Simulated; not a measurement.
A set of 12 reactions (ligand exchange), with CCSD(T)/CBS values in kJ/mol:

```tsv
reaction	ΔE
`CCB(C)O` + CH₃SH → `CSB(C)O` + `CC`	-73.9
`C[S][Ge][SH]` + H–F → `[F][Ge][SH]` + CH₃SH	-2.8
`CO[SiH2]N[SiH2]O` + `SS` → `O[SiH2]SS` + `CO[SiH2]N`	4.4
`BO[SiH2]N` + HBr → `BO[SiH2]Br` + NH₃	-34.2
`NB[SeH]` + H₂S → `NBS` + H₂Se	-2.8
`BNB(C)N` + H₂Te → `CB(N)[TeH]` + `BN`	19.1
`B[O][Al]([OH])[F]` + CH₃OH → `C[O][Al]([OH])[F]` + `BO`	-0.5
`CO[SiH](C)[SiH3]` + `[NH2][SbH2]` → `[SiH3][NH][SbH2]` + `CO[SiH2]C`	-62.9
`CB[SiH]1C[SiH2]1` + NH₃ → `N[SiH]1C[SiH2]1` + `BC`	0.8
`O[CH2][GaH2]` + `[SiH3]N[SiH3]` → `[SiH3][N]([SiH3])[GaH2]` + CH₃OH	-100.7
`B[SiH](F)CC` + HI → `CC[SiH](F)I` + BH₃	-120.7
`C[C](C)([GaH2])CO` + PH₃ → `[PH2][GaH2]` + `CC(C)CO`	-43.1
```

Computed with an electronic-structure code on PBE0-D4/def2-TZVP structures; ΔE is electronic, products minus reactants. CBS: MP2 limit from def2 TZ/QZ plus the TZ coupled-cluster correction, frozen cores. This one scheme is used for every species. DFT in def2-TZVPP. B3LYP here is the variant with VWN-RPA as its local correlation; programs differ in this. Elements past krypton have def2 core potentials. For Br, Ga, Ge, I, Sb, Se, Te outer-core shells are correlated without core-valence functions, which leaves a few kJ/mol of doubt a bond. Scalar relativity is left out up to krypton. Each species was taken in one conformer, which may not be the lowest. Close contacts that the SMILES don't draw, and that count in the energies: O···Ga 2.22 Å in `C[C](C)([GaH2])CO`.

**Question.** Give the mean, mean absolute and largest difference (level minus CCSD(T)/CBS, kJ/mol) for: PBE0-D4, B3LYP-D4, ωB97X-V, ωB97M-V, B3LYP, HF/def2-TZVPP, SCS-MP2/def2-TZVPP, CCSD/def2-TZVPP, CCSD(T)/def2-TZVPP, HF/def2-QZVPP, MP2/def2-QZVPP, SCS-MP2/def2-QZVPP, HF/CBS(def2), MP2/CBS(def2). (Best estimate.)

**Answer.** The program gave:
| level | mean | mean absolute | largest |
| --- | --- | --- | --- |
| PBE0-D4 | 1.5 | 5.8 | 16.0 |
| B3LYP-D4 | -0.7 | 5.0 | -10.5 |
| ωB97X-V | -1.3 | 6.6 | -20.3 |
| ωB97M-V | -0.6 | 4.8 | -16.0 |
| B3LYP | -1.8 | 9.7 | -22.8 |
| HF/def2-TZVPP | -9.1 | 17.2 | -82.4 |
| SCS-MP2/def2-TZVPP | -2.0 | 4.0 | -10.7 |
| CCSD/def2-TZVPP | 0.6 | 5.1 | -14.0 |
| CCSD(T)/def2-TZVPP | 1.7 | 2.9 | 8.7 |
| HF/def2-QZVPP | -9.6 | 18.2 | -83.3 |
| MP2/def2-QZVPP | -2.4 | 4.8 | -14.1 |
| SCS-MP2/def2-QZVPP | -3.2 | 3.7 | -11.9 |
| HF/CBS(def2) | -9.7 | 18.3 | -83.4 |
| MP2/CBS(def2) | -3.0 | 5.8 | -17.6 |

The largest T1 diagnostic in the set is 0.015, for `[F][Ge][SH]` (customary mark 0.02).

CCSD(T)/CBS is a level of theory with its own doubt, and the functionals carry their triple-zeta basis error, so these figures describe this set and don't rank the functionals.

Wall times of runs on species here (2 to 17 atoms): PBE0-D4/def2-TZVPP single point (45 runs), 0.15 to 6.5 s each on 2 to 4 threads, plus one NVIDIA H100 GPU for 3 of the runs; wB97X-V/def2-TZVPP single point (45 runs), 0.4 to 13 s each on 2 to 4 threads, plus one NVIDIA H100 GPU for 3 of the runs; CCSD(T)/def2-QZVPP single point (21 runs), 0.75 s to 4.8 min each on 2 to 4 threads, plus one NVIDIA H100 GPU for 5 of the runs; PBE0-D4/def2-TZVP vibrational analysis (35 runs), 1.2 s to 4 min each on 2 to 4 threads. They ran on various AMD EPYC, Arm Neoverse and Intel Xeon processors (where recorded). Some hosts and some GPUs were shared, so the times are rough. The program was a development build.
